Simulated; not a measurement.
Mg(CN)2 (MgC2N2). The state is a singlet with charge 0. Geometry PBE0-D4/def2-SVP; atoms count from 1.

```xyz
5

Mg    0.003   -0.005   -0.005
C     1.037    1.516   -0.870
N     1.625    2.389   -1.366
C    -1.035   -1.519    0.868
N    -1.629   -2.382    1.373
```

Estimate the Mulliken populations from the PBE0/def2-TZVP orbitals of the program.


```json
{"atom": "Mg1", "charge (e)": "0.75"}
{"atom": "C2", "charge (e)": "-0.32"}
{"atom": "N3", "charge (e)": "-0.06"}
{"atom": "C4", "charge (e)": "-0.32"}
{"atom": "N5", "charge (e)": "-0.06"}
```
Mulliken values depend strongly on the basis.

And the Mayer bond orders between heavy atoms (over 0.3)?

Mg1–C2 0.74 (2.03 Å); Mg1–C4 0.74 (2.03 Å); C2–N3 2.98 (1.16 Å); C4–N5 2.98 (1.16 Å).
